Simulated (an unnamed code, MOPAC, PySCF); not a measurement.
Molecule: hydrogen fluoride with 1 H2O, H3OF, net charge 0, singlet state. SMILES: F.O
Geometry from a B3LYP-D3(BJ)/def2-TZVP (unnamed code) optimisation:
```xyz
5

F      0.4907     0.3324    -1.2712
H      0.0969     0.1289    -0.4371
O     -0.5016    -0.2696     1.0929
H     -0.3958    -1.1993     1.3235
H     -0.1045     0.2356     1.8112
```
Charge 0, spin multiplicity 1.

Wanted: vertical ionisation energy to the doublet, in eV. Conventions: valence correlation only; UHF or UKS for open shells; no dispersion term unless named; non-relativistic; no spin-orbit coupling; 6-31G* and kin with 6d, 5d where marked; each state is the SCF solution reached for its charge and spin. CBS marks a two-point X^-3 extrapolation of the correlation energy; Hartree-Fock from the larger set. [CCSD(T)-MP2]/basis is that difference in the basis named. Ab initio and DFT rows: single points at B3LYP-D3(BJ) geometries (unnamed code). Semi-empirical rows: differences of heats of formation at the shared geometry for vertical values.

```csv
species,coefficient,"E at B3LYP/6-31G* (unnamed code), Eh","E at M06-2X/def2-TZVPD (PySCF), Eh","heat of formation at AM1 (MOPAC), kcal/mol"
"charge 1, doublet",+1,-176.38459,-176.38952,167.78
"charge 0, singlet",-1,-176.84716,-176.89729,-124.32
```

Coupled cluster (unnamed code) is a level with limits of its own, used here on species with T1 under 0.025 (0.045 for open shells) and stable references: RI-MP2/CBS(aug-cc-pVTZ,aug-cc-pVQZ)+[CCSD(T)-MP2]/aug-cc-pVTZ. Value to compare with, RI-MP2/CBS(aug-cc-pVTZ,aug-cc-pVQZ)+[CCSD(T)-MP2]/aug-cc-pVTZ (unnamed code): 13.94 eV. 1 Eh = 27.2114 eV and 1 eV = 23.0605 kcal/mol.

Question: Work the quantity out at each level, and compare with RI-MP2/CBS(aug-cc-pVTZ,aug-cc-pVQZ)+[CCSD(T)-MP2]/aug-cc-pVTZ (unnamed code).

Answer: 
- B3LYP/6-31G*: the sum of coefficient times E is 0.46257 Eh, or 12.587 eV. Result: 12.59 eV. Its difference against RI-MP2/CBS(aug-cc-pVTZ,aug-cc-pVQZ)+[CCSD(T)-MP2]/aug-cc-pVTZ (unnamed code) is -1.35 eV.
- M06-2X/def2-TZVPD: the sum of coefficient times E is 0.50777 Eh, or 13.817 eV. Result: 13.82 eV. Its difference against RI-MP2/CBS(aug-cc-pVTZ,aug-cc-pVQZ)+[CCSD(T)-MP2]/aug-cc-pVTZ (unnamed code) is -0.12 eV.
- AM1: the sum of coefficient times heat of formation is 292.10 kcal/mol, or 12.67 eV. Its difference against RI-MP2/CBS(aug-cc-pVTZ,aug-cc-pVQZ)+[CCSD(T)-MP2]/aug-cc-pVTZ (unnamed code) is -1.27 eV.
